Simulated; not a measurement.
Neutral bohrium, 107 electrons, occupied as [Rn] 5f14 6d(up 3, down 2) 7s2 (spins set by hand, not the high-spin state).

Method: scalar-relativistic Kohn-Sham, PBEsol, spin-polarised, spherical densities, point nucleus; computed with a radial shooting solver on a logarithmic mesh with Libxc functionals.

Energy parts (hartree):
part                        energy
total                  -41559.7424
kinetic                 53634.6677
electron-nucleus      -109584.8132
Hartree                 15007.5554
exchange-correlation     -617.1523

Orbitals (lengths in bohr, moments of r in powers of bohr; <r^-3> diverges for s and p1/2):
1s up: occ. 1; eigenvalue (hartree) -6274.622; <r^4> 8.170e-08; <1/r> 169.7; <r> 0.01063
1s down: occ. 1; eigenvalue (hartree) -6274.622; <r^4> 8.170e-08; <1/r> 169.7; <r> 0.01063
2s up: occ. 1; eigenvalue (hartree) -1249.290; <r^4> 0.00001028; <1/r> 39.95; <r> 0.04464
2s down: occ. 1; eigenvalue (hartree) -1249.290; <r^4> 0.00001028; <1/r> 39.95; <r> 0.04464
2p up: occ. 3; eigenvalue (hartree) -962.9224; <r^-3> 93430; <r^4> 0.00001161; <1/r> 29.46; <r> 0.04412
2p down: occ. 3; eigenvalue (hartree) -962.9217; <r^-3> 93430; <r^4> 0.00001161; <1/r> 29.46; <r> 0.04412
3s up: occ. 1; eigenvalue (hartree) -330.1182; <r^4> 0.0003645; <1/r> 14.35; <r> 0.1161
3s down: occ. 1; eigenvalue (hartree) -330.1179; <r^4> 0.0003645; <1/r> 14.35; <r> 0.1161
3p up: occ. 3; eigenvalue (hartree) -253.3004; <r^-3> 24110; <r^4> 0.0005123; <1/r> 11.50; <r> 0.1247
3p down: occ. 3; eigenvalue (hartree) -253.3001; <r^-3> 24110; <r^4> 0.0005123; <1/r> 11.50; <r> 0.1247
3d up: occ. 5; eigenvalue (hartree) -203.1052; <r^-3> 2256; <r^4> 0.0004078; <1/r> 10.43; <r> 0.1146
3d down: occ. 5; eigenvalue (hartree) -203.1047; <r^-3> 2256; <r^4> 0.0004078; <1/r> 10.43; <r> 0.1146
4s up: occ. 1; eigenvalue (hartree) -91.59194; <r^4> 0.006898; <1/r> 6.272; <r> 0.2483
4s down: occ. 1; eigenvalue (hartree) -91.59130; <r^4> 0.006898; <1/r> 6.272; <r> 0.2483
4p up: occ. 3; eigenvalue (hartree) -66.74124; <r^-3> 6849; <r^4> 0.01078; <1/r> 5.189; <r> 0.2758
4p down: occ. 3; eigenvalue (hartree) -66.74065; <r^-3> 6849; <r^4> 0.01078; <1/r> 5.189; <r> 0.2758
4d up: occ. 5; eigenvalue (hartree) -47.62102; <r^-3> 600.2; <r^4> 0.01313; <1/r> 4.660; <r> 0.2848
4d down: occ. 5; eigenvalue (hartree) -47.62032; <r^-3> 600.2; <r^4> 0.01313; <1/r> 4.660; <r> 0.2848
4f up: occ. 7; eigenvalue (hartree) -29.18356; <r^-3> 140.3; <r^4> 0.01241; <1/r> 4.312; <r> 0.2720
4f down: occ. 7; eigenvalue (hartree) -29.18290; <r^-3> 140.3; <r^4> 0.01240; <1/r> 4.312; <r> 0.2720
5s up: occ. 1; eigenvalue (hartree) -22.47550; <r^4> 0.1043; <1/r> 2.944; <r> 0.4951
5s down: occ. 1; eigenvalue (hartree) -22.47400; <r^4> 0.1043; <1/r> 2.944; <r> 0.4951
5p up: occ. 3; eigenvalue (hartree) -14.33777; <r^-3> 1881; <r^4> 0.1873; <1/r> 2.434; <r> 0.5696
5p down: occ. 3; eigenvalue (hartree) -14.33646; <r^-3> 1881; <r^4> 0.1873; <1/r> 2.434; <r> 0.5697
5d up: occ. 5; eigenvalue (hartree) -7.54620; <r^-3> 142.2; <r^4> 0.3381; <1/r> 2.063; <r> 0.6492
5d down: occ. 5; eigenvalue (hartree) -7.54487; <r^-3> 142.2; <r^4> 0.3378; <1/r> 2.064; <r> 0.6491
5f up: occ. 7; eigenvalue (hartree) -1.32769; <r^-3> 21.51; <r^4> 1.217; <1/r> 1.574; <r> 0.8314
5f down: occ. 7; eigenvalue (hartree) -1.32406; <r^-3> 21.55; <r^4> 1.205; <1/r> 1.576; <r> 0.8301
6s up: occ. 1; eigenvalue (hartree) -3.61814; <r^4> 2.142; <1/r> 1.287; <r> 1.049
6s down: occ. 1; eigenvalue (hartree) -3.61091; <r^4> 2.131; <1/r> 1.289; <r> 1.048
6p up: occ. 3; eigenvalue (hartree) -1.61355; <r^-3> 322.3; <r^4> 5.941; <1/r> 0.9782; <r> 1.333
6p down: occ. 3; eigenvalue (hartree) -1.59920; <r^-3> 324.4; <r^4> 5.896; <1/r> 0.9806; <r> 1.330
6d up: occ. 3; eigenvalue (hartree) -0.17149; <r^-3> 10.49; <r^4> 66.27; <1/r> 0.5919; <r> 2.199
6d down: occ. 2; eigenvalue (hartree) -0.15275; <r^-3> 10.39; <r^4> 72.32; <1/r> 0.5880; <r> 2.225
7s up: occ. 1; eigenvalue (hartree) -0.27882; <r^4> 133.4; <1/r> 0.4433; <r> 2.847
7s down: occ. 1; eigenvalue (hartree) -0.26320; <r^4> 141.6; <1/r> 0.4381; <r> 2.881

The highest occupied level is 6d down at -4.157 eV. Spin moment in Bohr magnetons: 1. Summed over all electrons, <r^2> = 84.29 bohr^2, which gives a Langevin (diamagnetic) susceptibility term of -66.8 x 10^-6 cm^3/mol.

The run behind this took 0.54 s on one thread (processor not recorded).
